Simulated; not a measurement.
Reactions of FNa, SMILES `[F][Na]`.

Isolated molecules relaxed with PBE0-D4/def2-TZVP; ΔE leaves out vibrations. CCSD(T)/CBS is the MP2 limit (def2-TZVPP, def2-QZVPP) plus CCSD(T) − MP2 in def2-TZVPP, frozen cores. For Na outer-core shells are correlated without core-valence functions, which leaves a few kJ/mol of doubt a bond. Each species was taken in one conformer, which may not be the lowest.

```json
{"reaction": "`[F][Na]` + `C#CC(C)(F)Cl` → `C#[C][Na]` + `CC(F)(F)Cl`", "HF/CBS(def2) (kJ/mol)": "69", "CCSD(T)/CBS(def2) (kJ/mol)": "98"}
{"reaction": "`[F][Na]` + `CC1[SiH2]S1` → `[CH3][Na]` + `FC1[SiH2]S1`", "HF/CBS(def2) (kJ/mol)": "270", "CCSD(T)/CBS(def2) (kJ/mol)": "268"}
{"reaction": "`[F][Na]` + `FC([SiH3])[SiH2]S` → `[Na][SH]` + `F[SiH2]C(F)[SiH3]`", "HF/CBS(def2) (kJ/mol)": "-102", "CCSD(T)/CBS(def2) (kJ/mol)": "-67"}
{"reaction": "`[F][Na]` + `N[Si](N)(Cl)Cl` → `[Na][Cl]` + `N[Si](N)(F)Cl`", "HF/CBS(def2) (kJ/mol)": "-166", "CCSD(T)/CBS(def2) (kJ/mol)": "-126"}
```

Largest T1 diagnostic: 0.014, for `FC1[SiH2]S1`.

Wall times of runs on species here: PBE0-D4/def2-TZVP vibrational analysis (10 runs), 3.3 s to 4.5 min each. They ran on 2 to 4 threads of various AMD EPYC, Arm Neoverse and Intel Xeon processors (where recorded). Some shared hosts; development build.
